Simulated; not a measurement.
A nudged elastic band was laid between two geometries of C2H10Si2 (14 atoms, charge 0, multiplicity 1).

Computed with RKS r2SCAN-D4/6-31G* in the program.

* movable images: 9
* climbing image: yes
* spring: 5.0 eV/Å²
* optimiser: quadratic models (default)
* start path: through a guess of the saddle point
* force threshold: 0.05 eV/Å
* iteration limit: 58
* end points: relaxed

Initial state:

```xyz
14
Properties=species:S:1:pos:R:3
Si -0.039 -0.077 0.314
H -0.365 -0.284 1.761
Si 2.292 0.054 0.111
H 2.959 -1.196 0.583
H 2.692 0.261 -1.315
H 2.852 1.192 0.900
C -0.837 1.533 -0.270
H -1.928 1.490 -0.159
H -0.474 2.393 0.306
H -0.615 1.721 -1.328
C -0.700 -1.543 -0.678
H -1.788 -1.628 -0.571
H -0.476 -1.428 -1.746
H -0.254 -2.488 -0.344
```

Final state:

```xyz
14
Properties=species:S:1:pos:R:3
Si -0.014 -0.055 0.330
H -0.269 -0.204 1.798
Si 2.305 0.035 0.003
H 2.973 -1.226 0.448
H 2.628 0.226 -1.445
H 2.925 1.169 0.753
C -0.820 1.544 -0.273
H -0.642 1.694 -1.345
H -1.906 1.516 -0.114
H -0.426 2.419 0.258
C -0.743 -1.547 -0.571
H -1.828 -1.601 -0.417
H -0.559 -1.484 -1.651
H -0.305 -2.486 -0.211
```

Question: What changes between the two ends?

Answer: No bond is made or broken.  The two ends are copies of one structure, up to a mirror image or an exchange of like atoms.

Question: What energy profile does the band end with?

Answer: The run converged. The highest image is number 6 of 0 to 10, 0.067 eV above the ends, which have the same energy within 2 meV. A vibrational analysis at the climbing image gives one clearly imaginary mode, 166i cm⁻¹: a first-order saddle point.

| image | path coordinate (Å) | energy (eV) |
| --- | --- | --- |
| 0 | 0.00 | 0.000 |
| 1 | 0.30 | 0.004 |
| 2 | 0.60 | 0.016 |
| 3 | 0.90 | 0.032 |
| 4 | 1.20 | 0.049 |
| 5 | 1.50 | 0.062 |
| 6 | 1.81 | 0.067 |
| 7 | 2.26 | 0.057 |
| 8 | 2.71 | 0.034 |
| 9 | 3.16 | 0.010 |
| 10 | 3.61 | 0.000 |

Question: What is the geometry of the highest image?

Answer: 
```xyz
14
Properties=species:S:1:pos:R:3:forces:R:3
Si -0.008 -0.055 0.329 -0.01 0.02 -0.01
H -0.255 -0.227 1.796 0.01 0.00 0.00
Si 2.310 0.026 -0.004 0.00 -0.01 0.00
H 2.982 -1.223 0.463 0.01 0.00 0.00
H 2.628 0.192 -1.455 0.00 0.00 0.00
H 2.934 1.176 0.718 -0.01 0.00 0.00
C -0.828 1.555 -0.261 0.00 0.00 0.00
H -1.575 1.341 -1.035 0.00 0.00 0.00
H -1.341 2.061 0.565 0.00 0.00 0.00
H -0.109 2.264 -0.686 0.00 0.00 0.00
C -0.739 -1.546 -0.575 0.01 0.00 0.01
H -1.824 -1.599 -0.420 0.00 0.00 0.00
H -0.557 -1.480 -1.655 0.00 0.00 0.00
H -0.301 -2.485 -0.218 0.00 0.00 0.00
```

Question: What are the harmonic wavenumbers there?

Answer: 166i, 99, 128, 160, 180, 210, 415, 475, 501, 643, 658, 708, 720, 786, 855, 866, 899, 921, 943, 947, 1307, 1319, 1487, 1488, 1492, 1495, 2196, 2214, 2226, 2230, 3039, 3048, 3125, 3132, 3134, 3141 cm⁻¹.

Time of the run: 6.9 min on 2 threads of AMD EPYC 7B13 (Zen 3) (shared host), peak memory 0.18 GiB.
